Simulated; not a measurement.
Sc4+, configuration [Ne] 3s1 3p6 (not the ground configuration). All-electron calculation, Dirac Kohn-Sham, BP86, spin-unpolarised, spherical densities, point nucleus. Program: a radial shooting solver on a logarithmic mesh with Libxc functionals.

Normalised radial functions P(r) = r R(r) (large component), r in bohr:

```
   r/bohr * 2s1/2, o 3d5/2 (the largest magnitude, 1.77, reaches the edge; | marks zero, & curves that meet)
 0.003417                             o  *
 0.004309                             o  *
 0.005477                             o   *
 0.006963                             o    *
 0.008781                             o     *
  0.01116                             o       *
  0.01419                             o        *
  0.01804                             o         *
  0.02275                             o           *
  0.02892                             o            *
  0.03677                             o            *
  0.04637                             o            *
  0.05895                             o          *
  0.07494                             o      *
  0.09526                             o*
   0.1201                       *     |o
   0.1527               *             |o
   0.1942       *                     | o
   0.2448   *                         |  o
   0.3113  *                          |    o
   0.3957      *                      |      o
    0.503             *               |         o
   0.6344                    *        |           o
   0.8064                         *   |             o
    1.025                            *|             o
    1.293                             *           o
    1.644                             *         o
    2.089                             *     o
    2.656                             *  o
     3.35                             *o
    4.258                             &
```

2s1/2: eigenvalue -531.59 eV, 1 radial node at r = 0.0989 bohr, <r> = 0.343 bohr, 90 % of the charge inside 0.534 bohr. 3d5/2 (empty): eigenvalue -50.439 eV, 0 radial nodes, <r> = 1.21 bohr, 90 % of the charge inside 1.93 bohr.

Run time: the run behind this needed 0.11 s (wall time) on one thread (processor not recorded).
